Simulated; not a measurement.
Two members of one family (BMe2(chelate)), computed with an electronic-structure code in the gas phase. The two geometries come from different levels. Binding counts from free atoms in the multiplicity of their measured ground term, without zero-point energy. A dash marks a value that wasn't run or was left out as unsound. The structures are stationary points that may keep the symmetry of their start. Remarks come from the PBE and PBE0 runs and from stability tests at other levels; not every state was tested. HOMO above LUMO (over both spins in singlets and doublets, within one spin in higher multiplets; at PBE or PBE0), or a gap under 0.15 eV within one spin, warns that the state may not be the lowest or that an electron is smeared out.

First: BMe2(hfac) (singlet, charge 0, r2SCAN-D4/def2-SVP geometry).

Cartesian coordinates in Å:
```
B -0.591 -0.491 -1.101
C 0.225 -1.453 -2.064
H 1.258 -1.631 -1.717
H 0.285 -1.029 -3.080
H -0.270 -2.435 -2.151
C -2.099 -0.112 -1.424
H -2.543 0.559 -0.668
H -2.729 -1.016 -1.477
H -2.172 0.395 -2.400
O 0.227 0.858 -0.957
C 0.761 1.262 0.120
C 1.505 2.590 -0.023
F 0.684 3.528 -0.496
F 2.524 2.449 -0.873
F 1.990 3.004 1.154
C 0.712 0.590 1.340
C 0.012 -0.621 1.352
C -0.086 -1.408 2.663
F -0.752 -2.542 2.509
F -0.708 -0.661 3.587
F 1.144 -1.683 3.117
O -0.564 -1.139 0.354
H 1.188 0.986 2.235
```

| level | HOMO (eV) | LUMO (eV) | gap (eV) | vertical triplet (eV) | binding per atom (eV) |
| --- | --- | --- | --- | --- | --- |
| PBE-D4/def2-SVP | -6.35 | -4.00 | 2.35 | – | 4.90 |
| PBE-D4/def2-TZVP | -6.49 | -4.16 | 2.33 | 2.28 | 4.78 |
| r2SCAN-D4/def2-TZVP | -6.75 | -4.12 | 2.63 | 2.25 | 4.63 |
| B3LYP-D4/6-31G | -7.48 | -3.69 | 3.79 | – | 4.33 |
| PBE0-D4/def2-SVP | -7.69 | -3.33 | 4.35 | – | 4.73 |

Second: BMe2(trop) (singlet, charge 0, PBE-D4/def2-SVP geometry).

```csv
atom,x (Å),y (Å),z (Å)
B1,0.8851,0.8567,-1.4392
C2,2.4245,0.5381,-1.7712
H3,2.8682,-0.2086,-1.0787
H4,3.0390,1.4600,-1.7096
H5,2.5302,0.1426,-2.8031
C6,0.1185,1.9228,-2.3641
H7,-0.9391,2.0757,-2.0590
H8,0.1178,1.5955,-3.4242
H9,0.6238,2.9107,-2.3282
O10,0.7403,1.2604,0.0681
C11,0.0445,0.3799,0.7175
C12,-0.2295,0.5157,2.0961
C13,-0.9598,-0.3460,2.9207
C14,-1.6079,-1.5562,2.6148
C15,-1.6796,-2.2074,1.3703
C16,-1.1412,-1.8426,0.1327
C17,-0.3729,-0.6992,-0.1812
O18,0.0672,-0.4794,-1.3809
H19,0.1988,1.4223,2.5518
H20,-1.0361,-0.0248,3.9728
H21,-2.1222,-2.0537,3.4517
H22,-2.2466,-3.1527,1.3669
H23,-1.3230,-2.5099,-0.7240
```

Problem. What does the change do? Estimate second minus first.

Solution. 
```tsv
level	Δ HOMO (eV)	Δ LUMO (eV)	Δ gap (eV)	Δ vertical triplet (eV)	Δ binding per atom (eV)
PBE-D4/def2-SVP	0.99	0.88	-0.11	–	0.16
PBE-D4/def2-TZVP	1.03	0.96	-0.07	-0.09	0.20
r2SCAN-D4/def2-TZVP	1.12	1.00	-0.12	-0.13	0.22
B3LYP-D4/6-31G	1.49	1.30	-0.19	–	0.37
PBE0-D4/def2-SVP	1.30	0.86	-0.45	–	0.22
```

Remarks: gap within one spin near zero at PBE or PBE0 (triplet).

Cost: 21 timed runs behind this (inputs of 23 atoms) took 2.3 s to 2 min of wall time each (median 6.5 s), on 2 to 4 threads of AMD EPYC 7R13 or Arm Neoverse V1, plus one NVIDIA H100 GPU for 10 of the runs. Among them: B3LYP-D4/6-31G single point (2 runs), 2.3 to 4.4 s each on 2 to 4 threads, plus one NVIDIA H100 GPU for one of the runs; PBE0-D4/def2-SVP single point (2 runs), 3.1 to 11 s each on 2 to 4 threads, plus one NVIDIA H100 GPU for one of the runs; r2SCAN-D4/def2-SVP relaxation, 16 s on one NVIDIA H100 GPU, with 2 threads; PBE-D4/def2-SVP relaxation, 19 s on 4 threads. Each time covers all that its run computed. The hosts and some GPUs were shared, and the program was a development build.
